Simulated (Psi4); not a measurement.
CrFO2, doublet (typed; the unrestricted solution is spin-contaminated), geometry from GFN2-xTB (such geometries of metal compounds can be far from the true shape) (the multiplicity is a formal guess).

Psi4 was given this input:
```
memory 2 GB

molecule mol {
0 2
  Cr    0.020769   -0.019108    0.018557
  O     1.470236   -0.305020   -0.409788
  O    -0.423091   -0.658385    1.345392
  F    -0.986180    0.907316   -0.881133
}

set basis cc-pvdz
set reference uks

energy('m06-2x')
print_variables()
```

What does this run give for the nuclear repulsion energy, total energy?


The nuclear repulsion energy is 242.3134 Eh and the total energy is -1294.6231 Eh.

These values belong to the state on which the SCF converged, which isn't shown to be the lowest. M06-2X was made for main-group chemistry and isn't recommended for transition-metal compounds such as this one.

Roughly what does it cost on one core?

roughly 28 core-seconds.
